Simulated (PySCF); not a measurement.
Molfile (atoms numbered from 1):
```
C5H9NOSi
     RDKit          3D

 17 17  0  0  0  0  0  0  0  0999 V2000
   -2.9239   -0.5397    1.4187 O   0  0  0  0  0  0  0  0  0  0  0  0
   -1.9744   -0.2112    0.7398 C   0  0  0  0  0  0  0  0  0  0  0  0
   -1.5813   -0.9082   -0.5529 C   0  0  0  0  0  0  0  0  0  0  0  0
   -0.0936   -1.0161   -0.6572 C   0  0  0  0  0  0  0  0  0  0  0  0
    0.6955   -0.0241   -0.2564 C   0  0  0  0  0  0  0  0  0  0  0  0
    2.5742   -0.0381   -0.3420 Si  0  0  0  0  0  4  0  0  0  0  0  0
    0.0106    1.1924    0.3128 C   0  0  0  0  0  0  0  0  0  0  0  0
   -1.1655    0.8165    1.0645 N   0  0  0  0  0  0  0  0  0  0  0  0
   -1.9640   -0.2962   -1.3781 H   0  0  0  0  0  0  0  0  0  0  0  0
   -2.0725   -1.8799   -0.5959 H   0  0  0  0  0  0  0  0  0  0  0  0
    0.3144   -1.9293   -1.0630 H   0  0  0  0  0  0  0  0  0  0  0  0
    3.1054    0.0745    1.0195 H   0  0  0  0  0  0  0  0  0  0  0  0
    3.0070    1.1279   -1.1192 H   0  0  0  0  0  0  0  0  0  0  0  0
    3.0182   -1.2755   -0.9782 H   0  0  0  0  0  0  0  0  0  0  0  0
   -0.2686    1.8648   -0.5145 H   0  0  0  0  0  0  0  0  0  0  0  0
    0.6834    1.7439    0.9729 H   0  0  0  0  0  0  0  0  0  0  0  0
   -1.3720    1.3103    1.9191 H   0  0  0  0  0  0  0  0  0  0  0  0
  1  2  2  0
  2  3  1  0
  3  4  1  0
  4  5  2  0
  5  6  1  0
  5  7  1  0
  7  8  1  0
  8  2  1  0
  3  9  1  0
  3 10  1  0
  4 11  1  0
  6 12  1  0
  6 13  1  0
  6 14  1  0
  7 15  1  0
  7 16  1  0
  8 17  1  0
M  END
```

- GIAO PBE0/pcSseg-1 shieldings
- coordinates at the GFN2-xTB level
- code: PySCF 2.14.0 with density-fitted response routines
- averaged over atoms made equivalent by symmetry, fast rotation or ring inversion, no solvent model, non-relativistic, single conformer

Predict the 2D correlation tables (HSQC, COSY, HMBC).

## Answers



HSQC (one-bond C–H):
| δH | δC |
| --- | --- |
| 6.85 (H11) | 150.8 (C4) |
| 4.03 (H15/H16) | 48.3 (C7) |
| 2.93 (H9/H10) | 40.4 (C3) |

COSY cross peaks (H two or three bonds apart, from the bond graph; peaks can be absent where the dihedral angle is near 90°):
| δH | δH |
| --- | --- |
| 6.85 (H11) | 2.93 (H9/H10) |
| 4.73 (H17) | 4.03 (H15/H16) |

HMBC (two and three bonds, from the bond graph):
| δH | δC |
| --- | --- |
| 6.85 (H11) | 169.5 (C2), 137.2 (C5), 48.3 (C7), 40.4 (C3) |
| 4.73 (H17) | 169.5 (C2), 137.2 (C5), 48.3 (C7), 40.4 (C3) |
| 4.22 (H12/H13/H14) | 150.8 (C4), 137.2 (C5), 48.3 (C7) |
| 4.03 (H15/H16) | 169.5 (C2), 150.8 (C4), 137.2 (C5) |
| 2.93 (H9/H10) | 169.5 (C2), 150.8 (C4), 137.2 (C5) |

Scale: ¹H and ¹³C vs TMS (reference shieldings calculated alike).

Short H···H contacts in this conformer between protons four or more bonds apart (candidates for NOE cross peaks, intensity ∝ r⁻⁶): H11···H14 2.78 Å.

OH/NH shifts are gas-phase values; hydrogen bonding in solution moves them, usually downfield. Shifts are as computed. Against solution values, carbons near 30 ppm lie about +3 ppm off and those near 130 ppm about +5 ppm. Of 1309 compounds with measured shifts, 239 miss one by over three times the rms of a fit or turn the order of signals round; such compounds aren't used in these exercises. Hydrogen bonding in solution deshields acid and N–H amide carbonyl carbons by as much as 10 ppm beyond these values.

Time and hardware: the PBE0/pcSseg-1 NMR shielding run behind this (17 atoms in its input) took 40 s of wall time on one thread of Arm Neoverse V1, with a peak memory of 0.84 GiB. The host was shared, so the time is rough.
